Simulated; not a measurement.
Reactions of C₄H₇N, SMILES `CC1(C)C=N1`.

Computed with an electronic-structure code on PBE0-D4/def2-TZVP structures; ΔE is electronic, products minus reactants. CCSD(T)/CBS adds triple-zeta CCSD(T) − MP2 to the extrapolated MP2 energy (def2 sets, frozen cores). This one scheme is used for every species, atoms too. DFT in def2-TZVPP. B3LYP here is the variant with VWN-RPA as its local correlation; programs differ in this. No spin–orbit coupling; open shells (•) take unrestricted orbitals. Spin–orbit coupling would lower the free atoms: a little for C. Bonds to Se are less sure, by a few kJ/mol each and by 10 to 20 or more in all where they break to atoms, as the def2 sets lack core-valence functions. Scalar relativity is left out up to krypton. One conformer a species, not always the lowest.

| reaction | CCSD(T)/CBS(def2) (kcal/mol) |
| --- | --- |
| `CC1(C)C=N1` + H–F → `CC1(F)C=N1` + CH₄ | ? |
| `CC1(C)C=N1` → 4 C• + 7 H• + N• | 1161.6 |
| `CC1(C)C=N1` → `CCCC#N` | -41.0 |
| `CC1(C)C=N1` + `OC[SeH]` → `COC[SeH]` + `CC1C=N1` | ? |
| `CC1(C)C=N1` → `C=CC(=C)N` | -22.1 |
| `CC1(C)C=N1` → `CC(C)C#N` | -41.8 |
| `CC1(C)C=N1` → `CC#CNC` | 4.1 |
| `CC1(C)C=N1` + H₂S → `CC1(S)C=N1` + CH₄ | 1.5 |
| `CC1(C)C=N1` → `C1=NCCC1` | ? |
| `CC1(C)C=N1` + `[NH2][Al]([Cl])[Cl]` → `C[NH][Al]([Cl])[Cl]` + `CC1C=N1` | 13.9 |

Task: Fill in the missing values. (Best estimate.)

Result: Computed: `CC1(C)C=N1` + H–F → `CC1(F)C=N1` + CH₄: +4.1 kcal/mol; `CC1(C)C=N1` + `OC[SeH]` → `COC[SeH]` + `CC1C=N1`: +12.6 kcal/mol; `CC1(C)C=N1` → `C1=NCCC1`: -33.6 kcal/mol.

Largest T1 diagnostic: 0.012, for `C=CC(=C)N`.

Wall times of runs on species here (2 to 12 atoms): PBE0-D4/def2-TZVPP single point (16 runs), 0.15 to 3.2 s each; PBE0-D4/def2-TZVP relaxation (16 runs), 0.6 to 42 s each; CCSD(T)/def2-TZVPP single point (16 runs), 0.25 s to 2.7 min each; PBE0-D4/def2-TZVP vibrational analysis (12 runs), 1.2 s to 2.4 min each. They ran on 2 to 4 threads of various Arm Neoverse and Intel Xeon processors (where recorded). Some hosts were shared, so the times are rough. The program was a development build.
